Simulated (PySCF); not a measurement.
Computed spin Hamiltonian

Compound: C7H5 (doublet state).
Geometry (GFN2-xTB, Å), atoms numbered from 1 in this order:
```xyz
12
C7H5 angstrom
C      2.2226    0.1099   -0.0070
C      1.0605   -0.6683    0.0066
C     -0.0325   -1.4762    0.0199
C     -1.2591   -0.7521    0.0111
C     -1.3270    0.6244   -0.0090
C     -0.1777    1.4655   -0.0231
C      0.9891    0.7685   -0.0147
H      3.2803    0.1631   -0.0120
H     -0.0126   -2.5539    0.0354
H     -2.1799   -1.3173    0.0207
H     -2.2992    1.0958   -0.0148
H     -0.2634    2.5399   -0.0393
```

The species is `[CH]1c2ccccc21` [radical].

Theory: UKS B3LYP, pcH-1 on C H, non-relativistic, mean-field spin-orbit, GIAO in PySCF. Isolated species at its GFN2-xTB geometry, gas phase. Couplings are sensitive to structure, and on GFN2-xTB geometries they can be far from those on DFT ones. No stability test was run, so a lower SCF solution isn't excluded.

| Property | Result |
| --- | --- |
| g1, g2, g3 | 2.00216, 2.00255, 2.00312 |
| g_iso | 2.00261 |
| Form of g | rhombic: the two nearest values differ by 41 % of g3 − g1 |
| ⟨S²⟩ | 0.7590 (exact 0.7500) |
| α and β electrons | 24, 23 |
| HOMO–LUMO gap, α and β orbitals | 3.84, 4.84 eV |

Hyperfine couplings atom by atom, in mT; T1 to T3 are the principal values of the dipolar part (MHz turned into mT with g_iso):

```csv
atom,isotope,a_iso,T1,T2,T3,Mulliken spin population
C1,13C,1.97,-1.70,-1.59,3.29,0.57
C2,13C,-0.99,-0.14,-0.06,0.20,-0.06
C3,13C,0.45,-0.61,-0.60,1.21,0.20
C4,13C,-0.01,-0.38,-0.35,0.73,0.10
C5,13C,-0.01,-0.37,-0.35,0.73,0.10
C6,13C,0.45,-0.61,-0.60,1.22,0.20
C7,13C,-1.00,-0.14,-0.06,0.20,-0.06
H8,1H,-1.52,-0.81,0.02,0.79,-0.02
H9,1H,-0.50,-0.30,-0.05,0.35,-0.01
H10,1H,-0.33,-0.20,-0.07,0.27,-0.01
H11,1H,-0.33,-0.20,-0.07,0.27,-0.01
H12,1H,-0.50,-0.30,-0.05,0.35,-0.01
```

The Mulliken spin populations are largest on C1 (+0.57), C6 (+0.20), C3 (+0.20) and C4 (+0.10). Three atoms exceed +0.15. The angles at C1 add up to 360.0°, so it is planar.

C1, the radical centre as drawn in `[CH]1c2ccccc21`, holds a spin population of +0.57 out of 1.

Axes: g1 is normal to the molecular plane, g2 points within 1° of the C1–H8 bond and g3 points within 2° of the C6–H12 bond.

Under fast tumbling the dipolar parts average out, and these isotropic splittings remain: 1 × 1H (H8, I = 1/2, 2 lines) with 1.52 mT, 2 × 1H (H9/H12, I = 1/2, 3 lines) with 0.50 mT and 2 × 1H (H10/H11, I = 1/2, 3 lines) with 0.33 mT.

The 13C coupling of C1 (55.3 MHz) shows only in satellite lines or after enrichment, since that isotope makes up about 1.07 % of natural carbon.

β density exceeds α density at some nuclei, such as C2/C7 (-0.0248), H8 (-0.0095) and H9/H12 (-0.0031), spin density in bohr⁻³. In a single determinant that takes different orbitals for the two spins, that is spin polarisation.

Time: 54 s wall. Hardware: one thread, Arm Neoverse N1, no GPU, on a shared host.
